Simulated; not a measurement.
Reactions of C₂H₆BFS (`CBC(F)S`).

Computed with an electronic-structure code on PBE0-D4/def2-TZVP structures; ΔE is electronic, products minus reactants. CCSD(T)/CBS adds triple-zeta CCSD(T) − MP2 to the extrapolated MP2 energy (def2 sets, frozen cores). This one scheme is used for every species. DFT in def2-TZVPP. For Ge, Se outer-core shells are correlated without core-valence functions, which leaves a few kJ/mol of doubt a bond. Scalar relativity is left out up to krypton. Each species was taken in one conformer, which may not be the lowest. Close contacts that the SMILES don't draw, and that count in the energies: S···B 2.17 Å in `CBC(F)S`.

```
                                                       reaction  B2PLYP (kJ/mol)
                    `CBC(F)S` + `NC=[Se]` → `CBNC=[Se]` + `FCS`             -109
`CBC(F)S` + `O=[CH][GeH2][Cl]` → `C[BH][GeH2][Cl]` + `O=CC(F)S`               11
      `CBC(F)S` + `[SiH3]N[SiH3]` → `CBN([SiH3])[SiH3]` + `FCS`             -105
                            `CBC(F)S` + `BN` → `BNC(F)S` + `BC`               68
```

(1) Give the CCSD(T)/CBS values in the same order. (Best estimate.)

Largest T1 diagnostic: 0.017, for `CBNC=[Se]`.

## Answers

(1) The program gave: -107, 7, -105, 70 kJ/mol.

Wall times of runs on species here: PBE0-D4/def2-TZVP vibrational analysis (9 runs), 9 s to 7.5 min each. They ran on 2 to 4 threads of various AMD EPYC and Arm Neoverse processors (where recorded), plus one NVIDIA H100 GPU for one of the runs. Some shared hosts and GPUs; development build.
